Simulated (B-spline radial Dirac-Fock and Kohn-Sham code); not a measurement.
**Pa²⁺ 5f5/2: cross section and angular parameters**

System: the Pa²⁺ ion in the configuration [Rn] 5f2 6d1; threshold 20.81 eV (orbital energy of the model). Method: Dirac-Hartree-Slater photoionisation with a Latter tail; cross sections with all multipoles, angular parameters from the dipole term and its interference with E2. Computed with an atomic code on a B-spline grid.

Input of the calculation (task.json; shells as n, l, electrons):

```json
{"items": [{
  "Z": 91,
  "q": 2,
  "cfg": [[1, 0, 2], [2, 0, 2], [2, 1, 6], [3, 0, 2], [3, 1, 6], [3, 2, 10], [4, 0, 2], [4, 1, 6], [4, 2, 10], [4, 3, 14], [5, 0, 2], [5, 1, 6], [5, 2, 10], [5, 3, 2], [6, 0, 2], [6, 1, 6], [6, 2, 1]],
  "A": 231,
  "rrms": 5.6995,
  "do": "xps",
  "hv": [57.4, 60, 79.4, 80, 142.0, 244.0, 268.0, 300, 306.0, 461.0, 525.0, 530.0, 575.0, 600, 1110.0, 1120.0, 1130.0, 1230.0, 1260.0, 1486.9, 1620.0, 1810.0, 1980.0, 2984.4, 3590.0, 4900.0, 6690.0, 8047.8, 9420.0, 12000]
}]}
```

Run with: `python xray2_run.py task.json out`

For linearly polarised light dσ/dΩ = σ/(4π) [1 + β P₂(cos θ) + (δ + γ cos²θ) sin θ cos φ], with θ from the polarisation vector and φ the angle between the beam and the projection of the electron momentum on the plane normal to the polarisation.

```tsv
hν (eV)	σ (kb)	β	γ	δ
57.4	2130	0.447	0.000	0.007
60	2000	0.444	-0.001	0.007
79.4	1130	0.483	-0.003	0.009
80	1110	0.485	-0.003	0.009
142	83.2	1.090	-0.062	0.020
244	8.88	-0.819	-0.036	0.011
268	13.2	-0.504	0.007	-0.004
300	17.7	-0.209	0.019	-0.009
306	18.4	-0.166	0.019	-0.010
461	21.8	0.420	-0.005	-0.006
525	19.8	0.543	-0.014	-0.003
530	19.6	0.551	-0.014	-0.002
575	?	?	?	?
600	17.1	0.651	-0.020	0.002
1110	5.67	0.990	0.018	0.033
1120	5.56	0.993	0.020	0.033
1130	5.45	0.996	0.022	0.034
1230	4.48	1.024	0.040	0.039
1260	4.23	1.032	0.046	0.041
1486.9	2.81	1.073	0.096	0.052
1620	2.25	1.088	0.129	0.059
1810	1.67	1.103	0.177	0.068
1980	1.30	1.111	0.222	0.075
2984.4	0.382	1.104	0.483	0.117
3590	0.211	1.081	0.631	0.141
4900	0.0727	1.021	0.910	0.191
6690	0.0235	0.940	1.209	0.257
8047.8	0.0116	0.885	1.389	0.305
9420	0.00631	0.836	1.540	0.352
12000	0.00240	0.759	1.767	0.437
```

Question: Give the values at 575 eV.

Answer: σ = 18.0 kb, β = 0.618, γ = -0.018, δ = 0.001.
